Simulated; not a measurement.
One change: `C=CN([SiH3])C(C)(C)C` becomes `CC(C)(C)N([SiH3])[SiH3]`.

PBE0-D4/def2-TZVP geometries, multiplicity 1. Each molecule was computed in one conformer, which needn't be the lowest.

```json
{"property": "HOMO–LUMO gap (PBE/def2-TZVPP) / eV", "`C=CN([SiH3])C(C)(C)C`": "4.46"}
{"property": "HOMO energy (ωB97M-V/def2-TZVPP) / eV", "`C=CN([SiH3])C(C)(C)C`": "-8.13"}
{"property": "size of the dipole moment (PBE/def2-TZVPP) / D", "`C=CN([SiH3])C(C)(C)C`": "1.73"}
{"property": "size of the dipole moment (B3LYP/def2-TZVPP) / D", "`C=CN([SiH3])C(C)(C)C`": "1.70"}
{"property": "HOMO–LUMO gap (PBE0/def2-TZVPP) / eV", "`C=CN([SiH3])C(C)(C)C`": "6.53"}
{"property": "LUMO energy (B3LYP/def2-TZVPP) / eV", "`C=CN([SiH3])C(C)(C)C`": "0.39"}
```

Give the same properties after the change, and the shifts. (An estimate is asked.)

The program gave:
| property | `CC(C)(C)N([SiH3])[SiH3]` | shift |
| --- | --- | --- |
| HOMO–LUMO gap (PBE/def2-TZVPP) / eV | 5.14 | 0.68 |
| HOMO energy (ωB97M-V/def2-TZVPP) / eV | -9.23 | -1.10 |
| size of the dipole moment (PBE/def2-TZVPP) / D | 1.56 | -0.17 |
| size of the dipole moment (B3LYP/def2-TZVPP) / D | 1.53 | -0.17 |
| HOMO–LUMO gap (PBE0/def2-TZVPP) / eV | 7.27 | 0.74 |
| LUMO energy (B3LYP/def2-TZVPP) / eV | 0.13 | -0.26 |

With PBE0 the HOMO falls by 1.02 eV and the LUMO falls by 0.29 eV, so the gap widens by about 0.73 eV. PBE moves the HOMO by -0.85 eV and ωB97M-V by -1.10 eV. Dipoles are sizes alone; their direction can turn.

B3LYP here is the variant with VWN-RPA as its local correlation; programs differ in this.

Positive LUMOs are unbound, so they and the gaps depend on the basis.

Wall-clock times of runs on species here (22 to 23 atoms): PBE0-D4/def2-TZVPP single point (2 runs), 5.5 to 6.5 s each; B97M-V/def2-TZVPP single point (2 runs), 7.5 to 8 s each; wB97M-V/def2-TZVPP single point (2 runs), 4.8 to 13 s each; PBE0-D4/def2-TZVP relaxation (2 runs), 22 to 27 s each. They ran on one NVIDIA H100 GPU, with 3 to 4 threads of AMD EPYC 7R13 (where recorded). Some hosts and some GPUs were shared, and the program was a development build.
